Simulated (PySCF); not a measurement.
**Substituent effects on chemical shifts**

Parent skeleton `[F:1][SiH2:2][NH:3][CH:4]1[CH2:5][CH2:6][CH2:7]1`; one hydrogen on atom 5 is replaced by X. Hydrogens on one atom are averaged.

Non-relativistic Hamiltonian, isolated molecule, single conformer. Structure optimised with GFN2-xTB; shieldings: GIAO PBE0/pcSseg-1; PySCF 2.14.

References, each an isolated molecule treated in the same way: $^{19}$F (σref 170.95) vs CFCl3; $^{29}$Si (σref 349.16), $^{13}$C (σref 186.93), $^{1}$H (σref 31.72) vs TMS; $^{15}$N (σref 267.73) vs NH3.

Parent (X = H): F1 -206.9, Si2 -22.3, N3 73.8, C4 46.0, C5 36.4, C6 13.0, C7 36.4, H(Si2) 5.11, H(C4) 3.63 ppm. Effects are Δδ = δ(X) − δ(H), positive for deshielding.

(1) Order these by the shift of Si2, most shielded first.
A. X = NH2
B. X = isopropenyl
C. X = CH2CN
D. X = cPr

(2) Order these by the shift of N3, most shielded first.
A. X = CH2CN
B. X = cPr
C. X = CH3
D. X = NH2
E. X = CH=NMe
F. X = CN

(3) Order these by the shift of C6, most shielded first.
A. X = ethynyl
B. X = NH2
C. X = C2H5
D. X = isopropenyl

## Answers

(1) B (+0.3 ppm), C (+2.1 ppm), A (+5.3 ppm), D (+8.1 ppm).

(2) D (-33.4 ppm), B (-29.9 ppm), C (-16.1 ppm), E (-11.9 ppm), F (-9.9 ppm), A (-6.7 ppm).

(3) D (+7.6 ppm), A (+9.2 ppm), C (+11.7 ppm), B (+16.2 ppm).

Unscaled 19F shifts against computed CFCl3 carry errors that often reach 10 to 50 ppm. Experimental scales use liquid or dissolved standards, which lie at an offset from isolated NH3 (liquid NH3: subtract about 20 ppm). Unscaled 15N shifts of sp2 nitrogen come out 20 to 40 ppm too high even then.

Timing: 10 timed runs behind this (PBE0/pcSseg-1 NMR shielding; inputs of 17 to 24 atoms) needed 56 s to 2 min of wall time each (median 72 s), on one thread of Arm Neoverse N1 or Arm Neoverse V1. The hosts were shared with other jobs, which can slow a run.
